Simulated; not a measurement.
One start relaxed at several levels (unnamed code in def2-TZVP; the program runs unrestricted): [C2H7OSi]+, multiplicity 3.

```xyz
11

C      1.7110    -0.4624     0.1333
Si     0.0425     0.3059    -0.0925
C     -1.6859    -0.4548     0.0923
O      0.2136     1.8328    -0.4241
H      2.1835    -0.2626     1.0533
H      1.7234    -1.5723     0.0257
H      2.4244    -0.0737    -0.6642
H     -2.3355    -0.2912    -0.7512
H     -2.2019    -0.0479     0.9741
H     -1.6352    -1.5418     0.2161
H     -0.4398     2.5680    -0.5627
```
Charge +1, spin multiplicity 3.

Bonds are judged by distance (1.2 times the sum of covalent radii, 1.32 for bridging hydrogen, 1.5 where pieces are held stiffly; atoms across a flat four-ring of two O, N, S or halogen bridges, and doubly bridged s-block atoms, are not joined).

The multiplicity alone is fixed; the levels may sit in different spatial states.

```
level         first stationary point  lowering from it (kcal/mol)  final structure  point group  C–Si bonds (Å)  O–Si bonds (Å)   C–H bonds (Å)  lowest mode (cm⁻¹)  rough cost (core-s, shared machine)
------------  ----------------------  ---------------------------  ---------------  -----------  --------------  --------------  --------------  ------------------  -----------------------------------
PBE                          minimum                          0.0       same bonds           Cs           1.997           1.636  1.095 to 1.103                  90                                  400
r2SCAN                       minimum                          0.0       same bonds           Cs           1.992           1.612  1.087 to 1.097                  86                                  700
B3LYP (VWN5)                 minimum                          0.0       same bonds           Cs  2.023 to 2.026           1.613  1.086 to 1.094                  64                                  700
PBE0                         minimum                          0.0       same bonds           Cs             [?]             [?]  1.087 to 1.097                  69                                  600
```

### Question
Estimate the withheld PBE0 entries.

### Answer

- PBE0, C–Si bonds (Å): 1.996 to 1.997
- PBE0, O–Si bonds (Å): 1.606

PBE: At this level the state lies 74.2 kcal/mol above the end found at multiplicity 1.
PBE: At the end point <S²> = 2.00.
r2SCAN: At this level the state lies 73.8 kcal/mol above the end found at multiplicity 1.
r2SCAN, B3LYP (VWN5), PBE0: At the end point <S²> = 2.01.
B3LYP (VWN5): At this level the state lies 77.5 kcal/mol above the end found at multiplicity 1.
PBE0: At this level the state lies 78.0 kcal/mol above the end found at multiplicity 1.
